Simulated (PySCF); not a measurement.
Ions at one geometry of [Ac(HCN)]3+

PySCF 2.14.0, RKS PBE0, Ac Stuttgart RSC 1997 with ECP60, N def2-SVP, C def2-SVP, H def2-SVP; non-relativistic Hamiltonian with scalar-relativistic core potentials where named; density fitting; no spin-orbit coupling; singlets restricted, open shells unrestricted. The geometry is relaxed for charge +3, singlet, vacuum:

```xyz
4

Ac    0.0000    0.0000   -0.1896
N     0.0000    0.0000    2.2551
C     0.0000    0.0000    3.4171
H     0.0000    0.0000    4.5272
```

Energies count from the relaxed state; an electron taken off or put on is at rest in vacuum. Charges and spins are Mulliken's.

```json
{"state": "charge +3, singlet, vacuum", "energy (eV)": "0.00", "spin squared": "0.00", "charge on Ac1 (e)": "2.59", "spin on Ac1 (e)": "0.00", "dipole about the centre of mass (D)": "5.33"}
{"state": "charge +4, doublet, vacuum", "energy (eV)": "28.66", "spin squared": "0.75", "charge on Ac1 (e)": "2.84", "spin on Ac1 (e)": "-0.01", "dipole about the centre of mass (D)": "15.93"}
```

Q: What does the state charge +2, doublet, vacuum give?

A: energy (eV) -15.47, spin squared 0.76, charge on Ac1 (e) 1.78, spin on Ac1 (e) 0.88, dipole about the centre of mass (D) 3.27.

With an electron taken off (doublet) the charges change, summed by element, by Ac +0.25 e, N +0.35 e, C +0.31 e, H +0.09 e. The vertical ionisation energy is 28.66 eV, against −ε(HOMO) = 25.78 eV of the relaxed state. The level lies 2.9 eV too high, as is usual for semilocal functionals and global hybrids, which keep a self-interaction error.

With an electron put on (doublet) the charges change, summed by element, by Ac -0.81 e, N +0.04 e, C -0.18 e, H -0.06 e. The vertical electron affinity is 15.47 eV, against −ε(LUMO) = 17.58 eV of the relaxed state.

Open shells may have lower solutions than those found.

Cost: 4 timed runs behind this (inputs of 4 atoms) took 3.7 to 36 s of wall time each, on 2 threads of Arm Neoverse V1. The hosts were shared with other jobs, which can slow a run.
